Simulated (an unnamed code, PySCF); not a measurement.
C₂H₉FSi₂, SMILES C[Si@@H]([SiH2]C)F. Atoms are numbered in the order given.

```xyz
14

C      2.0954    -1.5011     0.3018
Si     1.1526    -0.3013    -0.8105
Si    -0.6299     0.6583     0.3747
C     -1.8353    -0.6328     0.9870
F     -1.4299     1.6849    -0.6199
H      2.9334    -1.9612    -0.2436
H      1.4363    -2.3087     0.6558
H      2.5055    -0.9823     1.1817
H      2.0693     0.7698    -1.3145
H      0.6013    -1.0293    -1.9988
H     -0.1320     1.4722     1.5281
H     -1.3386    -1.3083     1.7023
H     -2.6885    -0.1621     1.4997
H     -2.2231    -1.2396     0.1546
```
Charge 0, spin multiplicity 1.

Geometry: PBE0-D3(BJ)/def2-SVP. The structure was generated by enumeration; whether it is a known compound was not checked. Other conformers were not sampled.

Two levels are set side by side: PBE-D3(BJ)/def2-SVP (unnamed code) and PBE0-D3(BJ)/def2-SVP (unnamed code). Each level has its own optimised geometry; the coordinates shown are those of the second. Frequencies come from the Hessian of PySCF at each geometry. Differences are taken from unrounded values.

| quantity | PBE0-D3(BJ) |
|---|---|
| mean bond length (Å) | 1.449 |
| bond C1–Si2 (Å) | 1.888 |
| bond Si2–Si3 (Å) | 2.346 |
| bond Si3–C4 (Å) | 1.869 |
| bond Si3–F5 (Å) | 1.638 |
| bond C1–H6 (Å) | 1.101 |
| bond C1–H7 (Å) | 1.101 |
| bond C1–H8 (Å) | 1.101 |
| bond Si2–H9 (Å) | 1.497 |
| bond Si2–H10 (Å) | 1.499 |
| bond Si3–H11 (Å) | 1.497 |
| bond C4–H12 (Å) | 1.102 |
| bond C4–H13 (Å) | 1.101 |
| bond C4–H14 (Å) | 1.101 |
| highest harmonic wavenumber (cm⁻¹) | 3169 |
| mean harmonic wavenumber (cm⁻¹) | 1249 |
| zero-point energy (kcal/mol) | 64.30 |

What does PBE-D3(BJ) give, and how far is it from PBE0-D3(BJ)? (Estimate from the structure and the level; the computed values follow.)


```tsv
quantity	PBE-D3(BJ)	PBE-D3(BJ) minus PBE0-D3(BJ)
mean bond length (Å)	1.459	0.010
bond C1–Si2 (Å)	1.900	0.012
bond Si2–Si3 (Å)	2.354	0.009
bond Si3–C4 (Å)	1.881	0.012
bond Si3–F5 (Å)	1.653	0.015
bond C1–H6 (Å)	1.109	0.008
bond C1–H7 (Å)	1.109	0.008
bond C1–H8 (Å)	1.109	0.008
bond Si2–H9 (Å)	1.508	0.010
bond Si2–H10 (Å)	1.509	0.010
bond Si3–H11 (Å)	1.509	0.012
bond C4–H12 (Å)	1.110	0.008
bond C4–H13 (Å)	1.109	0.008
bond C4–H14 (Å)	1.109	0.008
highest harmonic wavenumber (cm⁻¹)	3081	-87
mean harmonic wavenumber (cm⁻¹)	1211	-38
zero-point energy (kcal/mol)	62.32	-1.98
```

GGA bonds tend to be longer and softer than those of functionals with exact exchange. Differences between two approximate levels are no errors against the true value.
